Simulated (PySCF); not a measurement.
Species: C₄H₁₁ClSi₂.
SMILES: `C[Si@H]1C[Si@@H](CCl)C1`

Torsions of this conformer, `[CH3:1][Si@H:2]1[CH2:3][Si@@H:4]([CH2:5][Cl:6])[CH2:7]1`: C3–Si4–C5–Cl6 -65°.

The closed-shell ground state was solved at several levels (PySCF, density fitting, gas phase, non-relativistic). Geometry: PBE0-D3(BJ)/def2-SVP, one conformer, isolated molecule.

```csv
level,basis functions,HOMO (eV),LUMO (eV),gap (eV),dipole (D)
wB97X-D/def2-SVPD,243,-9.39,1.66,11.05,2.08
KT3/pcSseg-1,195,-6.46,-0.80,5.66,1.99
```

(1) Estimate the row for PBE0/pcSseg-1, a basis of 195 functions; the other rows only guide the guess.

(2) Over all these levels, which gives the widest orbital gap and which the narrowest?

(3) How far do the dipole and the HOMO energy spread over the levels?

Results:

(1) HOMO -7.59 eV, LUMO 0.20 eV, gap 7.79 eV, dipole 2.11 D.

(2) wB97X-D/def2-SVPD (range-separated hybrid) has the widest, 11.05 eV, and KT3/pcSseg-1 (GGA) the narrowest, 5.66 eV. Functional and basis both differ between the two, so the spread mixes both effects.

(3) The dipole runs from 1.99 to 2.11 D (mean 2.06 D) and the HOMO from -9.39 to -6.46 eV.

Wall time of the runs with 18 atoms in the input: PBE0/pcSseg-1 NMR shielding, 30 s on one thread of Arm Neoverse V2; KT3/pcSseg-1 NMR shielding, 36 s on one thread of Arm Neoverse V2; TDDFT wB97X-D/def2-SVPD, 1.8 min on one thread (processor not recorded). The times give a sense of scale, and aren't a controlled comparison. Some hosts were shared with other jobs.
